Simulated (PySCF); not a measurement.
PySCF input (HF/def2-TZVPD):

```python
from pyscf import gto, scf, dft

mol = gto.M(
    atom='''
    Rb   -0.00000000   -0.00000000   -0.95163916
    Cl    0.00000000    0.00000000    2.07121463
    ''',
    basis='def2-tzvpd',
    ecp='def2-tzvp',
    charge=-1,
    spin=1,
    symmetry='C2v',
    verbose=4,
)

mf = scf.UHF(mol).density_fit(auxbasis='def2-universal-jkfit')
mf.conv_tol = 1e-9
mf.max_cycle = 100
mf.max_memory = 1500
mf.kernel()
if not mf.converged:
    mf = mf.newton()
    mf.kernel(mf.make_rdm1())
mf.analyze()
```

Output from the last SCF cycle on, cut off partway through the beta orbital energies:

```
Extra cycle  E= -483.412837819178  delta_E= -1.14e-12  |g|= 3e-07  |ddm|= 7.32e-06
converged SCF energy = -483.412837819178  <S^2> = 0.75009638  2S+1 = 2.0000964
**** SCF Summaries ****
Total Energy =                        -483.412837819178037
Nuclear Repulsion Energy =              26.783999126454610
One-electron Energy =                 -734.134024716732256
Two-electron Energy =                  223.937187771099588
Two-electron Coulomb Energy =          255.106160009602604
DFT Exchange-Correlation Energy =      -31.168972238503017
HOMO-LUMO gap [eV] =                     3.346846179837455
Wave-function symmetry = A1
alpha occupancy for each irrep:     A1   A2   B1   B2
                                     8    0    3    3
beta  occupancy for each irrep:     A1   A2   B1   B2
                                     7    0    3    3
**** MO energy ****
alpha MO #1 (A1 #1), energy= -104.572175249836 occ= 1
alpha MO #2 (A1 #2), energy= -10.2997000957094 occ= 1
alpha MO #3 (A1 #3), energy= -7.76618016381464 occ= 1
alpha MO #4 (B1 #1), energy= -7.76602038120004 occ= 1
alpha MO #5 (B2 #1), energy= -7.76602038120003 occ= 1
alpha MO #6 (A1 #4), energy= -1.44171201454792 occ= 1
alpha MO #7 (A1 #5), energy= -0.812272386071783 occ= 1
alpha MO #8 (B1 #2), energy= -0.676657972560083 occ= 1
alpha MO #9 (B2 #2), energy= -0.676657972560076 occ= 1
alpha MO #10 (A1 #6), energy= -0.668339092421235 occ= 1
alpha MO #11 (A1 #7), energy= -0.231109119058367 occ= 1
alpha MO #12 (B1 #3), energy= -0.223285671458795 occ= 1
alpha MO #13 (B2 #3), energy= -0.223285671458791 occ= 1
alpha MO #14 (A1 #8), energy= -0.0188214161775235 occ= 1
alpha MO #15 (B1 #4), energy= 0.10417291337914 occ= 0
alpha MO #16 (B2 #4), energy= 0.10417291337914 occ= 0
alpha MO #17 (A1 #9), energy= 0.109465456071148 occ= 0
alpha MO #18 (A1 #10), energy= 0.113970183366005 occ= 0
alpha MO #19 (A2 #1), energy= 0.113970183366013 occ= 0
alpha MO #20 (B1 #5), energy= 0.120615293798206 occ= 0
alpha MO #21 (B2 #5), energy= 0.120615293798204 occ= 0
alpha MO #22 (A1 #11), energy= 0.140255358120095 occ= 0
alpha MO #23 (A1 #12), energy= 0.173284581282513 occ= 0
alpha MO #24 (B1 #6), energy= 0.219278189810989 occ= 0
alpha MO #25 (B2 #6), energy= 0.219278189810986 occ= 0
alpha MO #26 (A1 #13), energy= 0.219746368078627 occ= 0
alpha MO #27 (A1 #14), energy= 0.233733247183866 occ= 0
alpha MO #28 (A2 #2), energy= 0.23373324718387 occ= 0
alpha MO #29 (A1 #15), energy= 0.240963913590789 occ= 0
alpha MO #30 (B1 #7), energy= 0.259236973209172 occ= 0
alpha MO #31 (B2 #7), energy= 0.259236973209171 occ= 0
alpha MO #32 (B1 #8), energy= 0.266223817089242 occ= 0
alpha MO #33 (B2 #8), energy= 0.266223817089243 occ= 0
alpha MO #34 (A1 #16), energy= 0.316331460379395 occ= 0
alpha MO #35 (A1 #17), energy= 0.458764780311705 occ= 0
alpha MO #36 (A1 #18), energy= 0.463786917442059 occ= 0
alpha MO #37 (A2 #3), energy= 0.463786917442032 occ= 0
alpha MO #38 (B1 #9), energy= 0.491501039781532 occ= 0
alpha MO #39 (B2 #9), energy= 0.491501039781532 occ= 0
alpha MO #40 (A1 #19), energy= 0.516691986074079 occ= 0
alpha MO #41 (A1 #20), energy= 0.60459326437293 occ= 0
alpha MO #42 (A2 #4), energy= 0.604593264372918 occ= 0
alpha MO #43 (B1 #10), energy= 0.643097165539656 occ= 0
alpha MO #44 (B2 #10), energy= 0.643097165539656 occ= 0
alpha MO #45 (A1 #21), energy= 0.650576414515868 occ= 0
alpha MO #46 (B1 #11), energy= 0.828073645785279 occ= 0
alpha MO #47 (B2 #11), energy= 0.828073645785279 occ= 0
alpha MO #48 (A1 #22), energy= 0.843587732698353 occ= 0
alpha MO #49 (B1 #12), energy= 0.858817964853209 occ= 0
alpha MO #50 (B2 #12), energy= 0.858817964853202 occ= 0
alpha MO #51 (A1 #23), energy= 0.930107676127911 occ= 0
alpha MO #52 (A1 #24), energy= 1.02979992555755 occ= 0
alpha MO #53 (A2 #5), energy= 1.0297999255576 occ= 0
alpha MO #54 (B1 #13), energy= 1.06314290107125 occ= 0
alpha MO #55 (B2 #13), energy= 1.06314290107125 occ= 0
alpha MO #56 (A1 #25), energy= 1.07206337943918 occ= 0
alpha MO #57 (A1 #26), energy= 1.21854756093332 occ= 0
alpha MO #58 (A1 #27), energy= 1.43237191966418 occ= 0
alpha MO #59 (A1 #28), energy= 2.49599847988058 occ= 0
alpha MO #60 (A2 #6), energy= 2.49599847988059 occ= 0
alpha MO #61 (B1 #14), energy= 2.52587568074826 occ= 0
alpha MO #62 (B2 #14), energy= 2.52587568074826 occ= 0
alpha MO #63 (A1 #29), energy= 2.54236807023042 occ= 0
alpha MO #64 (A1 #30), energy= 2.64971787968091 occ= 0
alpha MO #65 (A2 #7), energy= 2.64971787968092 occ= 0
alpha MO #66 (B1 #15), energy= 2.65178778068228 occ= 0
alpha MO #67 (B2 #15), energy= 2.65178778068228 occ= 0
alpha MO #68 (B1 #16), energy= 2.65295979250604 occ= 0
alpha MO #69 (B2 #16), energy= 2.65295979250604 occ= 0
alpha MO #70 (A1 #31), energy= 2.68380685309493 occ= 0
alpha MO #71 (B1 #17), energy= 2.87852698281141 occ= 0
alpha MO #72 (B2 #17), energy= 2.87852698281142 occ= 0
alpha MO #73 (A1 #32), energy= 2.97608779692437 occ= 0
alpha MO #74 (B1 #18), energy= 11.7896425583188 occ= 0
alpha MO #75 (B2 #18), energy= 11.7896425583188 occ= 0
alpha MO #76 (A1 #33), energy= 11.8613945629569 occ= 0
alpha MO #77 (A1 #34), energy= 13.329091562335 occ= 0
alpha MO #78 (A1 #35), energy= 25.8166398616531 occ= 0
alpha MO #79 (A1 #36), energy= 39.590137487195 occ= 0
beta  MO #1 (A1 #1), energy= -104.572130805873 occ= 1
beta  MO #2 (A1 #2), energy= -10.2996446975938 occ= 1
beta  MO #3 (A1 #3), energy= -7.76601467854406 occ= 1
beta  MO #4 (B1 #1), energy= -7.76601359494096 occ= 1
beta  MO #5 (B2 #1), energy= -7.76601359494095 occ= 1
beta  MO #6 (A1 #4), energy= -1.44007402832289 occ= 1
beta  MO #7 (A1 #5), energy= -0.81193345798571 occ= 1
beta  MO #8 (B1 #2), energy= -0.676071870138585 occ= 1
beta  MO #9 (B2 #2), energy= -0.676071870138584 occ= 1
beta  MO #10 (A1 #6), energy= -0.666612261704792 occ= 1
beta  MO #11 (A1 #7), energy= -0.230203700736425 occ= 1
beta  MO #12 (B1 #3), energy= -0.223315913706967 occ= 1
beta  MO #13 (B2 #3), energy= -0.223315913706964 occ= 1
beta  MO #14 (A1 #8), energy= 0.110342252100571 occ= 0
beta  MO #15 (A1 #9), energy= 0.116411948703391 occ= 0
beta  MO #16 (A2 #1), energy= 0.116411948703369 occ= 0
beta  MO #17 (B1 #4), energy= 0.121486382831185 occ= 0
beta  MO #18 (B2 #4), energy= 0.121486382831186 occ= 0
beta  MO #19 (B1 #5), energy= 0.124155627137921 occ= 0
beta  MO #20 (B2 #5), energy= 0.12415562713792 occ= 0
beta  MO #21 (A1 #10), energy= 0.126359471563944 occ= 0
beta  MO #22 (A1 #11), energy= 0.144919601181607 occ= 0
beta  MO #23 (A1 #12), energy= 0.197572346137812 occ= 0
```
